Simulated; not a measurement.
Start from `O[Si](O)(F)N[SiH2]F` and change one atom or group to get `C=C[SiH2][Si](O)(O)F`.

PBE0-D4/def2-TZVP geometries, multiplicity 1. Each molecule was computed in one conformer, which needn't be the lowest.

```csv
property,`O[Si](O)(F)N[SiH2]F`
size of the dipole moment (PBE/def2-TZVPP) / D,1.93
HOMO–LUMO gap (B3LYP/def2-TZVPP) / eV,8.21
size of the dipole moment (ωB97M-V/def2-TZVPP) / D,1.91
HOMO energy (PBE0/def2-TZVPP) / eV,-8.59
HOMO–LUMO gap (ωB97M-V/def2-TZVPP) / eV,12.69
HOMO energy (PBE/def2-TZVPP) / eV,-7.09
```

Problem. Give the same properties after the change, and the shifts. (Best estimate.)

Solution. The calculation gave: 
```json
{"property": "size of the dipole moment (PBE/def2-TZVPP) / D", "`C=C[SiH2][Si](O)(O)F`": "1.51", "shift": "-0.42"}
{"property": "HOMO–LUMO gap (B3LYP/def2-TZVPP) / eV", "`C=C[SiH2][Si](O)(O)F`": "7.03", "shift": "-1.18"}
{"property": "size of the dipole moment (ωB97M-V/def2-TZVPP) / D", "`C=C[SiH2][Si](O)(O)F`": "1.53", "shift": "-0.38"}
{"property": "HOMO energy (PBE0/def2-TZVPP) / eV", "`C=C[SiH2][Si](O)(O)F`": "-7.98", "shift": "0.61"}
{"property": "HOMO–LUMO gap (ωB97M-V/def2-TZVPP) / eV", "`C=C[SiH2][Si](O)(O)F`": "11.77", "shift": "-0.92"}
{"property": "HOMO energy (PBE/def2-TZVPP) / eV", "`C=C[SiH2][Si](O)(O)F`": "-6.83", "shift": "0.26"}
```

With PBE0 the HOMO rises by 0.61 eV and the LUMO falls by 0.74 eV, so the gap narrows by about 1.35 eV. PBE moves the HOMO by 0.26 eV and ωB97M-V by 0.80 eV. Dipoles are sizes alone; their direction can turn.

B3LYP here is the variant with VWN-RPA as its local correlation; programs differ in this.

Positive LUMOs are unbound, so they and the gaps depend on the basis.

Wall times of runs on species here (12 to 14 atoms): PBE0-D4/def2-TZVPP single point (2 runs), 5.5 to 12 s each; wB97M-V/def2-TZVPP single point (2 runs), 8 to 16 s each; PBE0-D4/def2-TZVP relaxation (2 runs), 90 s to 2.4 min each. They ran on one NVIDIA H100 GPU, with 2 threads of AMD EPYC 7R13. The hosts and some GPUs were shared, and the program was a development build.
